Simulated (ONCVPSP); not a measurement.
## americium: variants of one ONCV potential

Base potential:

```json
{
 "Element": "Am",
 "Generator": "ONCVPSP 4.0.1",
 "Type": "optimised norm-conserving Vanderbilt (ONCV)",
 "Functional": "PBE",
 "Relativity": "fully relativistic",
 "Frozen core": "[Xe] 4f14 5d10",
 "Valence charge": "17",
 "Reference configuration": "5f7 6s2 6p6 7s2",
 "Partial waves": "6s+7s: rc 2.15 bohr, ncon 4, nbas 7, qcut 5.8 1/bohr, 2 projectors; 6p: rc 2.95 bohr, ncon 5, nbas 9, qcut 5 1/bohr, 2 projectors, debl 0.4 Ha; d scattering state at 0.26 Ha: rc 2.25 bohr, ncon 4, nbas 9, qcut 3.8 1/bohr, 2 projectors, debl 0.9 Ha; 5f: rc 1.10 bohr, ncon 4, nbas 8, qcut 10.6 1/bohr, 2 projectors, debl 3.7 Ha",
 "Local potential": "polynomial inside 0.70 bohr (lpopt 4, dvloc0 0 Ha)",
 "Core correction": "Teter function, fcfact 3.25, rcfact 1.55"
}
```

Open shells are filled in proportion to 2j + 1.

In the p channel the program set the typed energies aside and used -0.749, 0.250 Ha (j = l + 1/2; the other j can differ). In the d channel the program set the typed energies aside and used 0.050, 0.950 Ha (j = l + 1/2; the other j can differ).

Cutoffs, loose and tight: the cutoffs (Ha) at which the residual kinetic energy of the hardest occupied pseudo-wave falls to 1 and 0.1 mHa per electron. They do not see the model core or the augmentation charge, which bear on the density cutoff. Test errors are all-electron minus pseudo excitation energies from the reference, over the configurations 5f7 6s2 6p6 7s1; 5f7 6s2 6p6 7s0; 5f6 6s2 6p6 7s0; 5f7 6s2 6p6 6d1 7s0. A dash means not determined; rows that change the core or the reference have their own tests. The largest error is taken over the tests solved by every variant that gives reliable tests at all: 5f7 6s2 6p6 6d1 7s0; 5f7 6s2 6p6 7s0; 5f7 6s2 6p6 7s1.

A true bound ghost makes a file unfit for plane-wave use even where its test errors are small: the radial tests pick states by their node count and pass the ghost by.

```tsv
change	outcome	cutoff, loose	cutoff, tight	bound ghosts	GHOST(+) flags above zero	largest test error (meV)
base	generated, projector energies reset by the program	88 Ha	212 Ha	s, p3/2, d5/2, p1/2, d3/2	s, f5/2	-5.4
f: debl 0.15	generated, projector energies reset by the program	88 Ha	212 Ha	s, p3/2, d5/2, f7/2, p1/2, d3/2, f5/2	s	-5.4
f: debl 0.3	generated, projector energies reset by the program	88 Ha	212 Ha	s, p3/2, d5/2, f7/2, p1/2, d3/2, f5/2	s	-5.4
f: debl 0.45	generated, projector energies reset by the program	88 Ha	212 Ha	s, p3/2, d5/2, f7/2, p1/2, d3/2, f5/2	s	-5.4
f: debl 1	generated, projector energies reset by the program	88 Ha	212 Ha	s, p3/2, d5/2, p1/2, d3/2	s, f7/2, f5/2	-5.4
f: debl 1.35	generated, projector energies reset by the program	88 Ha	212 Ha	s, p3/2, d5/2, p1/2, d3/2	s, f7/2, f5/2	-5.4
f: debl 2.15	generated, projector energies reset by the program	88 Ha	212 Ha	s, p3/2, d5/2, p1/2, d3/2	s, f5/2	-5.4
f: debl 3	generated, projector energies reset by the program	88 Ha	212 Ha	s, p3/2, d5/2, p1/2, d3/2	s, f5/2	-5.4
f: debl 5.4	generated, projector energies reset by the program	88 Ha	212 Ha	s, p3/2, d5/2, p1/2, d3/2	s, f5/2	-5.4
```

What comes out with this change to the base: f: debl 0.65?

outcome: generated, projector energies reset by the program; cutoff, loose: 88 Ha; cutoff, tight: 212 Ha; bound ghosts: s, p3/2, d5/2, p1/2, d3/2, f5/2; GHOST(+) flags above zero: s, f7/2; largest test error (meV): -5.4.

Reading the sweep of the debl of the f channel (base included, trends over the rows without a ghost): Bound ghosts are found at 0.15, 0.3, 0.45, 0.65, 1, 1.35, 2.15, 3, 3.7, 5.4 Ha. Every judged row has one, so this setting neither creates nor removes them.

Timing: 10 timed runs behind this needed 10 to 11 s of wall time each (median 10 s), on one thread (processor not recorded).
